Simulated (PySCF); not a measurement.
**Finite-field polarisability of Rn (radon, neutral)**

[Rn], closed-shell 1S. Calculation: PySCF 2.14, in def2-QZVPPD with the def2 core potential (60 electrons) (8s7p5d4f1g, 91 functions); a scalar-relativistic core potential. Frozen: 5s2 5p6 5d10. Energy changes in a uniform field (μhartree):

| axis | F (au) | HF | MP2 | CCSD | CCSD(T) |
| --- | --- | --- | --- | --- | --- |
| x | 0.0025 | -102.655 | -104.564 | -103.965 | -104.435 |
| x | 0.005 | -410.744 | -418.391 | -415.991 | -417.874 |

Problem. Derive α along x at CCSD(T) from the two fields.

Solution. With ΔE = −αF²/2 − γF⁴/24, α = −(16 ΔE(F) − ΔE(2F))/(6F²) = 33.42 bohr³.

Problem. And the mean polarisability at each level?

Solution. HF 32.85, MP2 33.46, CCSD 33.27, CCSD(T) 33.42 bohr³. Reference: 35 ± 2 bohr³ (recommended; Schwerdtfeger and Nagle, table of static dipole polarizabilities (2023 update)).
